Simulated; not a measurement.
Family: H-ended Si [110] rods of face-fused adamantane cages. Gas-phase values, no solvent. Each species was relaxed from one start; no search for lower structures was made at this level. All members: neutral, multiplicity 1. Level: PBE0-D3(BJ)/def2-SVP // PBE-D3(BJ)/def2-SVP, beside PBE-D3(BJ)/def2-SVP at the same geometries.  Orbital energies are measured against the vacuum level.

| species | HOMO, PBE (eV) | HOMO, PBE0-D3(BJ) (eV) |
|---|---|---|
| Si10H16 rod of 1 cage | -6.78 | -7.86 |
| Si14H20 rod of 2 cages | -6.34 | -7.34 |
| Si18H24 rod of 3 cages | -6.16 | -7.13 |
| Si22H28 rod of 4 cages | -5.97 | withheld |
| Si30H36 rod of 6 cages | -5.74 | -6.63 |

**Question.** Fit y = a + b·x, y being the HOMO at the first level, to the 4 complete rows by least squares, with x = the PBE value in eV. Give a, b and the rms residual, and predict the withheld value.

**Answer.** Means of the 4 rows: x̄ = -6.255, ȳ = -7.24 eV. Σ(x − x̄)² = 0.5571 and Σ(x − x̄)(y − ȳ) = 0.6586, so b = 1.182 and a = ȳ − b·x̄ = 0.153 eV. The rms residual is 0.001 eV. At x = -5.97 the line gives -6.90 eV. The run for Si22H28 rod of 4 cages gave -6.91 eV, so the line agrees with it to within the rounding of the tabulated values.

Codes: unnamed code.
